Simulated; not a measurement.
Results of a calculation; reference values are marked as such.
All-electron atom: Sg+ in [Rn] 5f14 6d1 7s2 6f2 (not the ground configuration).

Code: a radial shooting solver on a logarithmic mesh with Libxc functionals. Model: Dirac Kohn-Sham, PBEsol, spin-unpolarised, spherical densities, point nucleus; open shells are shared between the two j in proportion to 2j + 1.

Energy parts (eV):
part                       energy
total                 -1110699.26
kinetic                1519192.89
electron-nucleus      -3013850.89
Hartree                 400829.97
exchange-correlation    -16871.23

Orbitals (lengths in bohr, moments of r in powers of bohr; r(90%) holds 90 % of the orbital's charge):
orbital      occ.  eigenvalue (eV)       <r^4>  r(90%)  small-component weight
1s1/2           2        -165911.0   8.686e-08  0.0204                1.81e-01
2s1/2           2        -32847.96  0.00001086  0.0715                4.39e-02
2p1/2           2        -31776.69   5.911e-06  0.0610                4.40e-02
2p3/2           4        -23784.42  0.00001510  0.0775                3.45e-02
3s1/2           2        -8667.297   0.0003888   0.174                1.53e-02
3p1/2           2        -8188.603   0.0003213   0.167                1.53e-02
3p3/2           4        -6279.777   0.0006326   0.197                1.25e-02
3d3/2           4        -5581.994   0.0003855   0.175                1.24e-02
3d5/2           6        -5235.341   0.0004608   0.183                1.17e-02
4s1/2           2        -2405.666    0.007425   0.362                5.86e-03
4p1/2           2        -2183.158    0.007316   0.361                5.75e-03
4p3/2           4        -1651.514     0.01320   0.418                4.66e-03
4d3/2           4        -1318.134     0.01281   0.417                4.44e-03
4d5/2           6        -1227.896     0.01485   0.432                4.20e-03
4f5/2           6        -788.8187     0.01286   0.418                3.85e-03
4f7/2           8        -762.9231     0.01378   0.426                3.76e-03
5s1/2           2        -599.8685      0.1138   0.712                2.13e-03
5p1/2           2        -505.3180      0.1285   0.735                2.02e-03
5p3/2           4        -360.0893      0.2347   0.854                1.58e-03
5d3/2           4        -226.2526      0.3353   0.936                1.35e-03
5d5/2           6        -205.2546      0.3959   0.976                1.26e-03
5f5/2           6         -52.9686       1.313    1.31                8.04e-04
5f7/2           8         -49.2478       1.478    1.35                7.68e-04
6s1/2           2        -112.2860       2.367    1.52                5.63e-04
6p1/2           2         -81.7201       3.444    1.67                4.72e-04
6p3/2           4         -55.7658       7.331    2.02                3.25e-04
6d3/2         0.4         -22.7783       26.37    2.80                1.76e-04
6d5/2         0.6         -20.7569       32.73    2.95                1.57e-04
6f5/2    0.857143          -3.1735        2636    8.96                1.44e-05
6f7/2     1.14286          -3.1456        2733    9.04                1.41e-05
7s1/2           2         -21.8274       74.51    3.61                1.05e-04
7p1/2           0         -14.9215       144.5    4.27                7.70e-05
7p3/2           0         -11.3148       299.8    5.14                5.53e-05
7d3/2           0          -5.1480        1709    7.97                2.39e-05
7d5/2           0          -4.9196        1968    8.25                2.23e-05

The highest occupied level is 6f7/2 at -3.146 eV. The configuration is held as typed, so some empty levels lie below it. The density falls to 0.001 e/bohr^3 at r = 5.39 bohr.

Run time: the calculation behind this took 0.29 s on one thread (processor not recorded).
